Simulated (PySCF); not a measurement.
Here is a computed PBE0-D3(BJ)/def2-SVP geometry (Å):
```
atom  x, y, z in Å
C1     2.532   -0.261   -0.146
O2     1.248    0.300   -0.132
Si3   -0.180   -0.544   -0.133
C4    -1.498    0.815   -0.136
C5    -2.840    0.275   -0.120
N6    -3.899   -0.194   -0.108
H7     3.272    0.553   -0.151
H8     2.719   -0.886    0.746
H9     2.702   -0.883   -1.043
H10   -0.323   -1.391    1.088
H11   -0.317   -1.393   -1.354
H12   -1.338    1.457    0.745
H13   -1.354    1.442   -1.030
```

Charge 0, singlet.

(1) Which heavy atoms are bonded, and with what formal order?

(2) Give the structure as a SMILES string.

(3) What is the point group of this geometry?

(4) Classify the heavy atoms.

(5) What is the arrangement about C5?

(6) What is the arrangement about C4?

Results:

(1) C1–O2 1.40 Å (single); O2–Si3 1.66 Å (single); Si3–C4 1.89 Å (single); C4–C5 1.45 Å (single); C5–N6 1.16 Å (triple). Bonds to hydrogen (Å): C1–H7 1.10; C1–H8 1.11; C1–H9 1.11; Si3–H10 1.49; Si3–H11 1.49; C4–H12 1.10; C4–H13 1.10.

(2) `CO[SiH2]CC#N`, C3H7NOSi. Among its features: nitrile, Si–H bond and C–Si bond.

(3) Cs (tolerance 0.08 Å).

(4) C1: methoxy carbon; O2: silyl ether oxygen; Si3: oxygen-bound silicon; C4: sp3 carbon bound to silicon; C5: nitrile carbon; N6: nitrile nitrogen.

(5) It has 2 neighbours (C4, N6) and is linear (angle 178.0°).

(6) It has 4 neighbours (Si3, C5, H12, H13) and is tetrahedral (angles from 107.3° to 112.2°).

The PBE0-D3(BJ)/def2-SVP geometry optimisation behind this (13 atoms in its input) took 26 s on one thread of Arm Neoverse V1, with a peak memory of 0.51 GiB. The host was shared, so the time is rough.
